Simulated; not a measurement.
Species: No2+. Configuration: [Rn] 5f13 6d1 (not the ground configuration). All-electron calculation, scalar-relativistic Kohn-Sham, BLYP, spin-unpolarised, spherical densities, finite nucleus; Fermi nuclear charge, rms radius 5.9 fm (estimated from 0.836 A^(1/3) + 0.57 fm). Program: a radial shooting solver on a logarithmic mesh with Libxc functionals.

Normalised radial functions P(r) = r R(r), r in bohr:

```
   r/bohr * 5s (the largest magnitude, 1.48, reaches the edge; | marks zero)
 0.002701                             |     *
 0.004296                             |     *
 0.006832                             |    *
  0.01087                             | *
  0.01728                         *   |
  0.02749                    *        |
  0.04407                        *    |
  0.07008                             |       *
   0.1115                             |         *
   0.1773                *            |
   0.2819                    *        |
   0.4484                             |                          *
   0.7131                             |                    *
    1.134                             |  *
    1.804                             *
    2.869                             *
    4.599                             *
    7.315                             *
```

5s: eigenvalue -493.25 eV, 4 radial nodes at r = 0.0126, 0.0535, 0.139, 0.314 bohr, <r> = 0.545 bohr, 90 % of the charge inside 0.768 bohr.

The calculation behind this needed 0.17 s of wall time on one thread (processor not recorded).
